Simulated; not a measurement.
Reactions of CH₂BBrFN (`C=NB(F)Br`).

Isolated molecules relaxed with PBE0-D4/def2-TZVP; ΔE leaves out vibrations. CBS: MP2 limit from def2 TZ/QZ plus the TZ coupled-cluster correction, frozen cores. This one scheme is used for every species, atoms too. DFT in def2-TZVPP. B3LYP here is the variant with VWN-RPA as its local correlation; programs differ in this. Open shells (•) are unrestricted, without spin–orbit coupling. Spin–orbit coupling would lower the free atoms: a little for B, C, F; clearly for Br. Bonds to Br are less sure, by a few kJ/mol each and by 10 to 20 or more in all where they break to atoms, as the def2 sets lack core-valence functions. Scalar relativity is left out up to krypton. One conformer a species, not always the lowest.

```json
{"reaction": "`C=NB(F)Br` + H₂ → `C=NBF` + HBr", "PBE-D4 (eV)": "0.54", "B3LYP-D4 (eV)": "0.49", "B2PLYP (eV)": "0.47", "HF/CBS(def2) (eV)": "0.32", "CCSD(T)/CBS(def2) (eV)": "0.52"}
{"reaction": "`C=NB(F)Br` → B• + Br• + C• + F• + 2 H• + N•", "PBE-D4 (eV)": "31.10", "B3LYP-D4 (eV)": "29.96", "B2PLYP (eV)": "29.67", "HF/CBS(def2) (eV)": "21.28", "CCSD(T)/CBS(def2) (eV)": "29.75"}
{"reaction": "`C=NB(F)Br` + HCl → `C=NB(F)Cl` + HBr", "PBE-D4 (eV)": "-0.09", "B3LYP-D4 (eV)": "-0.10", "B2PLYP (eV)": "-0.10", "HF/CBS(def2) (eV)": "-0.14", "CCSD(T)/CBS(def2) (eV)": "-0.07"}
{"reaction": "`C=NB(F)Br` + `C[Si]1(Cl)CC1` → `C=NB(C)F` + `Cl[Si]1(Br)CC1`", "PBE-D4 (eV)": "-0.17", "B3LYP-D4 (eV)": "-0.19", "B2PLYP (eV)": "-0.18", "HF/CBS(def2) (eV)": "-0.21", "CCSD(T)/CBS(def2) (eV)": "-0.19"}
```

Largest T1 diagnostic: 0.014, for `C=NBF`.

Wall times of runs on species here (2 to 12 atoms): PBE-D4/def2-TZVPP single point (9 runs), 0.1 to 3.1 s each; B3LYP-D4/def2-TZVPP single point (9 runs), 0.1 to 6.5 s each; PBE0-D4/def2-TZVP relaxation (9 runs), 0.15 to 67 s each; CCSD(T)/def2-TZVPP single point (9 runs), 0.1 s to 3.3 min each. They ran on 2 to 4 threads of various AMD EPYC and Arm Neoverse processors (where recorded). Some hosts were shared with other jobs. The program was a development build.
